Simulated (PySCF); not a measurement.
Al2H8N2, neutral, multiplicity 1.

```xyz
12

Al     0.0000     0.0000    -1.4227
Al     0.0000     0.0000     1.4227
N      0.0000    -1.3629     0.0000
H      0.8169    -1.9749     0.0000
H     -0.8169    -1.9749     0.0000
H     -1.4053     0.0000    -2.1772
H      1.4053     0.0000    -2.1772
N      0.0000     1.3629     0.0000
H      0.8169     1.9749     0.0000
H     -0.8169     1.9749     0.0000
H     -1.4053     0.0000     2.1772
H      1.4053     0.0000     2.1772
```
Charge 0, spin multiplicity 1.

Geometry: PBE0-D3(BJ)/def2-SVP. The isomer is the one that the SMILES or the coordinates give; other isomers of the formula were not compared.

The numbers are results of B3LYP/pcSseg-1 (PySCF), not measurements. Non-relativistic, no solvent.

Computed absolute GIAO shielding of each atom: isotropic value and principal components (ppm):
| atom | σ(iso) | σ11 | σ22 | σ33 | span |
|---|---|---|---|---|---|
| Al1 | 417.8 | 395.6 | 404.0 | 453.8 | 58.1 |
| Al2 | 417.8 | 395.6 | 404.0 | 453.8 | 58.1 |
| N3 | 234.1 | 223.8 | 230.6 | 247.8 | 24.0 |
| H4 | 30.5 | 25.0 | 26.0 | 40.6 | 15.6 |
| H5 | 30.5 | 25.0 | 26.0 | 40.6 | 15.6 |
| H6 | 27.2 | 24.5 | 25.1 | 32.0 | 7.5 |
| H7 | 27.2 | 24.5 | 25.1 | 32.0 | 7.5 |
| N8 | 234.1 | 223.8 | 230.6 | 247.8 | 24.0 |
| H9 | 30.5 | 25.0 | 26.0 | 40.6 | 15.6 |
| H10 | 30.5 | 25.0 | 26.0 | 40.6 | 15.6 |
| H11 | 27.2 | 24.5 | 25.1 | 32.0 | 7.5 |
| H12 | 27.2 | 24.5 | 25.1 | 32.0 | 7.5 |
